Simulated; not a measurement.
Total energies of Co tetrapyrazinoporphyrazine (C₂₄H₈CoN₁₆) from the program at PBE0-D4/def2-TZVP, gas phase (1 Eh = 27.2114 eV = 2625.5 kJ/mol). The reference geometry is relaxed at PBE-D4/def2-SVP.

```
                 state                    geometry  energy (Eh)
      charge 0 doublet                   reference  -3176.74824
      charge 1 triplet                   reference  -3176.48379
     charge -1 singlet                   reference  -3176.84047
      charge 0 quartet  relaxed at PBE-D4/def2-SVP  -3176.70110
 free C atom (triplet)                           –    -37.80537
 free N atom (quartet)                           –    -54.54382
 free H atom (doublet)                           –     -0.50104
free Co atom (quartet)                           –  -1382.49072
```

Single mean-field runs in def2-TZVP are fitted with def2-universal-jkfit.

Other spin states of the ions weren't run at this level and may lie lower.

Q: Work out the vertical ionisation energy to the triplet.

A: E(charge 1 triplet) − E(charge 0 doublet) = -3176.48379 − (-3176.74824) = 0.26445 Eh = 7.20 eV. For comparison, −ε of the highest occupied level of the spin that leaves is 6.19 eV at this level, 1.01 eV less.

Q: Work out the vertical electron affinity, to the singlet.

A: E(charge 0 doublet) − E(charge -1 singlet) = -3176.74824 − (-3176.84047) = 0.09223 Eh = 2.51 eV. The basis lacks diffuse functions, which makes affinities too small.

Q: Give the fundamental gap IE − EA, the Mulliken electronegativity (IE + EA)/2 and the hardness (IE − EA)/2.

A: From the values in Eh: IE − EA = 0.26445 − 0.09223 = 0.17222 Eh = 4.69 eV; (IE + EA)/2 = 4.85 eV; (IE − EA)/2 = 2.34 eV.

Q: Which of the charge 0 states is lowest, and how far above it are the others?

A: The doublet. quartet: -3176.70110 − (-3176.74824) = 0.04714 Eh = 123.8 kJ/mol.

Q: What is the binding energy per atom against free atoms?

A: Atoms: 24 × (-37.80537) + 16 × (-54.54382) + 8 × (-0.50104) + 1 × (-1382.49072) = -3166.52904 Eh. Binding: -3166.52904 − (-3176.74824) = 10.21920 Eh = 278.08 eV, or 5.68 eV for each of 49 atoms (no zero-point energy, no counterpoise term).

At PBE0-D4/def2-TZVP the highest occupied level of the doublet has α spin (-6.18 eV), and emptying it gives a singlet, which wasn't run; the ionisation energy to the triplet shown is then probably not the lowest one. At PBE0-D4/def2-TZVP the lowest empty level of the doublet has α spin (-3.60 eV), and filling it gives a triplet, which wasn't run; the affinity to the singlet shown is then probably not the largest one.

Timing: 4 timed runs behind this (PBE0-D4/def2-TZVP single point; inputs of 49 atoms) took 15 to 74 s of wall time each, on one NVIDIA H100 GPU, with 4 threads of AMD EPYC 7R13. Launch command: `dft run in.yaml --threads 4 --pin off --events-out ev --progress --plain --max-ram 46080MiB --backend cuda --devices 0, --max-vram 37GiB`. The hosts and some GPUs were shared with other jobs. The program was a development build.
